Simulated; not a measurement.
Fr I, 87 electrons, occupied as [Rn] 7s1. All-electron calculation, non-relativistic Kohn-Sham, exchange-only LDA, spin-polarised, spherical densities, point nucleus; open shells are filled with parallel spins first (spin-orbit coupling, left out, can overturn this in heavy ions); relativity is left out, which matters for an element this heavy. Program: a radial shooting solver on a logarithmic mesh with Libxc functionals.

Unscreened Slater integrals over Kohn-Sham orbitals (hartree). They are taken over the spin-up orbitals.

F0(7s,7s): 0.14473
F0(7s,6p): 0.18182
G1(7s,6p): 0.011406
F0(7s,6s): 0.18400
G0(7s,6s): 0.0057481
F0(7s,5d): 0.18982
G2(7s,5d): 0.0037152
F0(6p,6p): 0.38648
F2(6p,6p): 0.20887
F0(6p,6s): 0.41520
G1(6p,6s): 0.27861
F0(6p,5d): 0.48045
F2(6p,5d): 0.14469
G1(6p,5d): 0.040580
G3(6p,5d): 0.038847
F0(6s,6s): 0.45301
F0(6s,5d): 0.54842
G2(6s,5d): 0.066143
F0(5d,5d): 0.87940
F2(5d,5d): 0.46583
F4(5d,5d): 0.31560

The calculation behind this took 0.24 s (wall time) on one thread (processor not recorded).
